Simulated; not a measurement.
The gradient vanishes at this geometry of CH8Si3.

```xyz
12

Si    -1.3779    -1.0083    -0.3580
Si     1.6362    -0.4339     0.5283
Si    -0.3276     1.8732    -0.2188
C     -0.0216     0.2072    -0.0197
H     -0.9923    -1.9594    -1.4322
H     -2.6165    -0.3052    -0.7816
H     -1.6909    -1.8150     0.8498
H      2.0200     0.0826     1.8670
H      2.7193    -0.0621    -0.4176
H      1.5944    -1.9155     0.6093
H     -1.6291     2.4164    -0.6516
H      0.6861     2.9200     0.0252
```
Charge 0, spin multiplicity 1.

Problem. Minimum or saddle, according to B3LYP (VWN5)/def2-TZVP, restricted as run?

Solution. First-order saddle, 119i cm⁻¹. Modes (cm⁻¹): 119i, 148, 154, 170, 224, 376, 445, 551, 607, 636, 656, 682 (the lowest ones). The lowest imaginary mode moves mainly H8, H9, H10. Stepping along it and relaxing lowers the energy by 1.53 kcal/mol: the bonds are kept (that point against this one: another conformation or arrangement), and the point group is then C2v (minimum).
